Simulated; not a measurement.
Program: an electronic-structure code. Geometries: PBE0-D4/def2-TZVP. ΔE: electronic, gas phase. CBS: MP2 limit from def2 TZ/QZ plus the TZ coupled-cluster correction, frozen cores. DFT in def2-TZVPP. B3LYP here is the variant with VWN-RPA as its local correlation; programs differ in this. One conformer a species, not always the lowest.

Consider the redistribution: `OB[Si](F)([SiH3])Cl` + `CS[SiH3]` → `CSBO` + `F[Si]([SiH3])([SiH3])Cl`.

**Question.** Is it downhill or uphill in electronic energy at CCSD(T)/CBS, and by how much? (Best estimate.)

**Answer.** Computed: Downhill: ΔE = -0.39 eV.

**Question.** What do these levels give: PBE-D4, PBE0-D4, ωB97M-V, PBE, r2SCAN, B3LYP, HF/def2-TZVPP, MP2/def2-TZVPP, SCS-MP2/def2-TZVPP, MP2/def2-QZVPP, SCS-MP2/def2-QZVPP, MP2/CBS(def2)? (An estimate is asked.)

**Answer.** The program gave: PBE-D4 -0.49, PBE0-D4 -0.46, ωB97M-V -0.39, PBE -0.49, r2SCAN -0.47, B3LYP -0.42, HF/def2-TZVPP -0.31, MP2/def2-TZVPP -0.40, SCS-MP2/def2-TZVPP -0.36, MP2/def2-QZVPP -0.39, SCS-MP2/def2-QZVPP -0.36, MP2/CBS(def2) -0.39 eV.

Largest T1 diagnostic among the species: 0.013.

In def2-TZVPP, CCSD(T) changes the Hartree–Fock value by −0.10 eV (the triples alone add −0.02 eV) and MP2 changes it by −0.09 eV.

Wall-clock times of runs on species here (9 to 11 atoms): PBE-D4/def2-TZVPP single point (4 runs), 1.1 to 2.9 s each; PBE0-D4/def2-TZVP vibrational analysis (3 runs), 39 s to 1.7 min each. They ran on 2 to 4 threads of AMD EPYC 9R45 or Arm Neoverse V2. The hosts were shared with other jobs. The program was a development build.
